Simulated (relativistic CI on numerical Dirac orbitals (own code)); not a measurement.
**Es74+: sensitivity of the levels to the model**

Base calculation: Dirac-Coulomb-Breit CI, separate exchange-only KLI orbitals for each configuration, QED by a radiative potential, unscaled Slater integrals.

CI space (outside the closed core [Ne]): 3s2 3p6 3d7, 3s2 3p5 3d8, 3s2 3p4 3d9, 3s 3p6 3d8, 3p6 3d9, 3s 3p5 3d9, 3s2 3p6 3d6 4s, 3s2 3p6 3d6 4p, 3s2 3p4 3d8 4s, 3s2 3p6 3d6 4d, 3s2 3p5 3d7 4s, 3s2 3p6 3d6 4f, 3s2 3p4 3d8 4p, 3s2 3p5 3d7 4p, 3s2 3p6 3d5 4s2, 3s 3p6 3d7 4s. Levels of other configurations are missing.

The lowest level and the first level of each name with at least 55 % of one term (blank where a level has no safe partner in the second run):

```tsv
Level	Base (eV)	Shift (eV)
3s2 3p6 3d7 4F_9/2	0.00	0.00
3s2 3p6 3d7 4F_7/2	270.24	-0.61
3s2 3p6 3d7 2H_11/2	289.65	-0.61
3s2 3p6 3d7 2F_7/2	302.71	-0.60
3s2 3p6 3d7 2F_5/2	308.00	-0.60
3s2 3p6 3d7 2D_3/2	336.82	-0.60
3s2 3p6 3d7 4F_5/2	549.88	-1.21
3s2 3p5 3d8 4G°_11/2	779.48	+2.51
3s2 3p5 3d8 2D°_5/2	797.24	+2.52
3s2 3p5 3d8 4F°_9/2	806.77	+2.52
3s2 3p5 3d8 2P°_1/2	825.98	+2.52
3s2 3p5 3d8 2P°_3/2	848.39	+2.53
3s2 3p5 3d8 4G°_9/2	1060.38	+1.93
3s2 3p5 3d8 2H°_11/2	1088.47	+1.93
```

At this charge energies of transitions that change n are usually good to better than 1 %, and those within a shell (Δn = 0) to a few per cent.

(1) One thing was changed in a second run, which moved the levels as shown. Which?
A. Breit term removed
B. QED terms removed
C. configuration mixing switched off

Answers

(1) B. QED terms removed. QED shifts follow the density of s (and p1/2) electrons at the nucleus, so configurations move by their count of such electrons; where none moves, the smaller shifts of p3/2 electrons and of j = l + 1/2 against j = l − 1/2 set the pattern.

LS names give the leading component of a level, which can be under half, so a name can repeat, a term be missing and a line seem to break the LS rules.

Timing: of two timed runs behind this, the shorter took 1.4 s of wall time and the longer 1.6 s, on one thread (processor not recorded).
